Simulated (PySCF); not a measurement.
Isomers of C6H11FO.

All values: PBE0/pcSseg-1 (PySCF) at GFN2-xTB geometries, gas phase, one conformer each.

(1) Rank by the highest IAO charge on any atom, highest value first.
A. `[F:1][C@@H:2]1[CH2:3][CH2:4][CH2:5][CH2:6][O:7][CH2:8]1` with F1–C2–C3–C4 -45°, C2–C3–C4–C5 -77°, C3–C4–C5–C6 57°, C4–C5–C6–O7 -70°
B. `[CH3:1][CH2:2][C@@H:3]([F:4])[CH:5]1[CH2:6][O:7][CH2:8]1` with C1–C2–C3–F4 65°, C2–C3–C5–C6 172°
C. `[CH3:1][C@@H:2]1[CH2:3][O:4][C@:5]([CH3:6])([F:7])[CH2:8]1` with C1–C2–C3–O4 -154°, C2–C3–O4–C5 38°, C3–O4–C5–C6 -156°, O4–C5–C8–C2 7°

(2) Rank by dipole moment, lowest first.
A. `[CH3:1][C@@H:2]1[CH2:3][O:4][C@:5]([CH3:6])([F:7])[CH2:8]1` with C1–C2–C3–O4 -154°, C2–C3–O4–C5 38°, C3–O4–C5–C6 -156°, O4–C5–C8–C2 7°
B. `[CH3:1][CH2:2][C@@H:3]([F:4])[CH:5]1[CH2:6][O:7][CH2:8]1` with C1–C2–C3–F4 65°, C2–C3–C5–C6 172°
C. `[F:1][C@@H:2]1[CH2:3][CH2:4][CH2:5][CH2:6][O:7][CH2:8]1` with F1–C2–C3–C4 -45°, C2–C3–C4–C5 -77°, C3–C4–C5–C6 57°, C4–C5–C6–O7 -70°

Answers

(1) C (+0.479 e), B (+0.186 e), A (+0.154 e).

(2) C (0.78 D), B (1.99 D), A (2.53 D).

All values together:

| SMILES | μ (D) | HOMO (eV) | LUMO (eV) | lowest IAO charge (e) | highest IAO charge (e) | lowest Hirshfeld charge (e) | highest Hirshfeld charge (e) |
| --- | --- | --- | --- | --- | --- | --- | --- |
| CC[C@@H](F)C1COC1 | 1.99 | -7.25 | 1.38 | -0.426 (O) | +0.186 (C) | -0.180 (O) | +0.066 (C) |
| F[C@@H]1CCCCOC1 | 0.78 | -7.33 | 1.35 | -0.402 (O) | +0.154 (C/H) | -0.144 (O) | +0.061 (C) |
| C[C@@H]1CO[C@](C)(F)C1 | 2.53 | -8.07 | 1.28 | -0.438 (C) | +0.479 (C) | -0.143 (O) | +0.168 (C) |
| C=C(CF)CCOC | 0.76 | -7.29 | -0.21 | -0.396 (O) | +0.156 (H) | -0.147 (O) | +0.050 (H) |

Conformers: `[CH3:1][CH2:2][C@@H:3]([F:4])[CH:5]1[CH2:6][O:7][CH2:8]1` with C1–C2–C3–F4 65°, C2–C3–C5–C6 172°; `[F:1][C@@H:2]1[CH2:3][CH2:4][CH2:5][CH2:6][O:7][CH2:8]1` with F1–C2–C3–C4 -45°, C2–C3–C4–C5 -77°, C3–C4–C5–C6 57°, C4–C5–C6–O7 -70°; `[CH3:1][C@@H:2]1[CH2:3][O:4][C@:5]([CH3:6])([F:7])[CH2:8]1` with C1–C2–C3–O4 -154°, C2–C3–O4–C5 38°, C3–O4–C5–C6 -156°, O4–C5–C8–C2 7°; `[CH2:1]=[C:2]([CH2:3][F:4])[CH2:5][CH2:6][O:7][CH3:8]` with C1–C2–C3–F4 -104°, C1–C2–C5–C6 109°, C2–C5–C6–O7 -174°, C5–C6–O7–C8 180°.

Run times: 4 timed runs behind this (PBE0/pcSseg-1 NMR shielding; inputs of 19 atoms) took 26 to 56 s of wall time each, on one thread of various AMD EPYC and Arm Neoverse processors. The hosts were shared with other jobs.
